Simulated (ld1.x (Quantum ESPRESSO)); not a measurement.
# Ni (Z = 28): PAW pseudisation with LDA (PZ), scalar-relativistic reference atom.

ld1.x (Quantum ESPRESSO) 7.5 was run on this input:

```
&input
   title='Ni', zed=28., rel=1, dft='PZ', iswitch=3,
   config='[Ar] 3d8.5 4s1.5 4p0',
   nld=3, rlderiv=1.55, eminld=-10.0, emaxld=5.0, deld=0.04
 /
 &inputp
   pseudotype=3, lpaw=.true., tm=.true., lloc=-1, rcloc=0.95,
   nlcc=.false.,
   which_augfun='PSQ', rmatch_augfun_nc=.true.,
   file_pseudopw='Ni.UPF', file_wfcaegen='ae.wfc', file_wfcncgen='nc.wfc', file_beta='beta', file_chi='chi', file_wfcusgen='us.wfc'
 /
6
3S  1  0   2.00   0.00  1.00  1.15  0.0
4S  2  0   1.50   0.00  1.00  1.15  0.0
3P  2  1   6.00   0.00  1.30  1.40  0.0
4P  3  1   0.00   0.00  1.30  1.40  0.0
3D  3  2   8.50   0.00  0.70  0.95  0.0
3D  3  2   0.00   0.95  0.70  0.95  0.0
 &test
   configts(1)='3s2 3p6 3d8.5 4s1.5 4p0'
 /
```

Command:

```bash
ld1.x < Ni.in > Ni.out
```

Output (shortened: banner, matrices, multipoles, cross overlaps and the repeated all-electron block are left out):

```
Program LD1 v.7.5
     --------------------------- All-electron run ----------------------------

     Ni
     scalar relativistic calculation

     atomic number is 28.00
     dft =PZ   lsd =0 sic =0 latt =0  beta=0.20 tr2=1.0E-14
     Exchange-correlation= PZ
                           (   1   1   0   0   0   0   0)
     mesh =1195 r(mesh) =  98.77016 a.u. xmin = -7.00 dx = 0.01250
     1 Ry =  13.60569312 eV, c = 137.03599908

     n l     nl                  e(Ry)          e(Ha)          e(eV)
     1 0     1S 1( 2.00)      -602.1330      -301.0665     -8192.4373
     2 0     2S 1( 2.00)       -71.7951       -35.8975      -976.8218
     2 1     2P 1( 6.00)       -61.8256       -30.9128      -841.1806
     3 0     3S 1( 2.00)        -7.9229        -3.9615      -107.7970
     3 1     3P 1( 6.00)        -5.0438        -2.5219       -68.6248
     3 2     3D 1( 8.50)        -0.5038        -0.2519        -6.8550
     4 0     4S 1( 1.50)        -0.3877        -0.1939        -5.2750
     4 1     4P 1( 0.00)        -0.0794        -0.0397        -1.0807

     final scf error:  8.6E-15 reached in  25 iterations

     Etot =   -3036.200223 Ry,   -1518.100112 Ha,  -41309.608498 eV

     Ekin =    3077.025274 Ry,    1538.512637 Ha,   41865.061611 eV
     Encl =   -7297.414099 Ry,   -3648.707049 Ha,  -99286.376817 eV
     Eh   =    1305.835796 Ry,     652.917898 Ha,   17766.801116 eV
     Exc  =    -121.647195 Ry,     -60.823598 Ha,   -1655.094407 eV

     normalization and overlap integrals

     s(1S/1S) =  1.000000  <r> =   0.0542  <r2> =    0.0039  r(max) =   0.0353
     s(2S/2S) =  1.000000  <r> =   0.2454  <r2> =    0.0711  r(max) =   0.2055
     s(2P/2P) =  1.000000  <r> =   0.2155  <r2> =    0.0570  r(max) =   0.1641
     s(3S/3S) =  1.000000  <r> =   0.7431  <r2> =    0.6388  r(max) =   0.6410
     s(3P/3P) =  1.000000  <r> =   0.7825  <r2> =    0.7248  r(max) =   0.6491
     s(3D/3D) =  1.000000  <r> =   1.0572  <r2> =    1.5547  r(max) =   0.6331
     s(4S/4S) =  1.000000  <r> =   2.8796  <r2> =    9.7283  r(max) =   2.2655
     s(4P/4P) =  1.000000  <r> =   4.5182  <r2> =   24.9467  r(max) =   3.3377

     ------------------------ End of All-electron run ------------------------

     --------------------- Generating PAW atomic setup --------------------

      Generating local potential from pseudized AE potential:
      Matching radius rcloc =   0.9500

      Local pseudo, rcloc= 0.944 Estimated cut-off energy=    27.88 Ry

      Computing core charge for PAW:

       r > 0.35 : true rho core
       r < 0.35 : rho core = a sin(br)/r    a=  64.86  b=   7.53

      Integrated core pseudo-charge :   4.10
      Wfc-us  3S rcutus= 1.153  Estimated cut-off energy=    39.98 Ry
      Wfc-us  4S rcutus= 1.153  Estimated cut-off energy=    79.97 Ry
      Wfc-us  3P rcutus= 1.409  Estimated cut-off energy=    42.95 Ry
      Wfc-us  4P rcutus= 1.409  Estimated cut-off energy=    81.17 Ry
      Wfc-us  3D rcutus= 0.944  Estimated cut-off energy=   127.29 Ry
      Wfc-us  3D rcutus= 0.944  Estimated cut-off energy=   133.56 Ry

     Required augmentation: PSQ   radius:    1.400000

     Q pseudized with Bessel functions
     Expected ecutrho=     816.9064 due to l1=  2   l2=  2

     Estimated PAW energy = -423.710335 Ryd

     ------------------- End of pseudopotential generation -------------------

     Computing logarithmic derivative in   1.54738
     Computing logarithmic derivative in   1.54738
     Computing the partial wave expansion
     R is outside the sphere for l=    0 j= 0.00
     R is outside the sphere for l=    0 j= 0.00
     R is outside the sphere for l=    1 j= 0.00
     R is outside the sphere for l=    1 j= 0.00
     R is outside the sphere for l=    2 j= 0.00
     R is outside the sphere for l=    2 j= 0.00

     ---------------------- Testing the pseudopotential ----------------------

     Ni
     scalar relativistic calculation

     atomic number is 28.00   valence charge is 18.00
     dft = SLA  PZ   NOGX NOGC   lsd =0 sic =0 latt =0  beta=0.20 tr2=1.0E-14
     mesh =1195 r(mesh) =  98.77016 xmin = -7.00 dx = 0.01250

     n l     nl             e AE (Ry)        e PS (Ry)    De AE-PS (Ry)
     1 0     3S   1( 2.00)       -7.92293       -7.92290       -0.00003
     2 1     3P   1( 6.00)       -5.04383       -5.04381       -0.00002
     3 2     3D   1( 8.50)       -0.50383       -0.50382       -0.00001
     2 0     4S   1( 1.50)       -0.38770       -0.38770       -0.00000
     3 1     4P   1( 0.00)       -0.07943       -0.07943        0.00000

     eps = 4.1E-15  iter = 12

     Etot =   -3036.200223 Ry,   -1518.100112 Ha,  -41309.608498 eV
     Etotps =  -423.710325 Ry,    -211.855162 Ha,   -5764.872649 eV

     Ekin =     381.380869 Ry,     190.690434 Ha,    5188.951061 eV
     Encl =    -982.943965 Ry,    -491.471983 Ha,  -13373.633946 eV
     Ehrt =     299.500163 Ry,     149.750082 Ha,    4074.907314 eV
     Ecxc =    -121.647392 Ry,     -60.823696 Ha,   -1655.097079 eV

     ---------------------- End of pseudopotential test ----------------------
```

The ghost test of this file was not conclusive. Its overlap operator is not positive definite in a basis up to 400 Ry (lowest eigenvalue p -1.82), so the file is unfit for use: the generalised eigenproblem breaks down once the basis is large enough, and its test numbers describe a broken file.

Generation and configuration tests took about 2.6 s on one core of a shared server CPU.
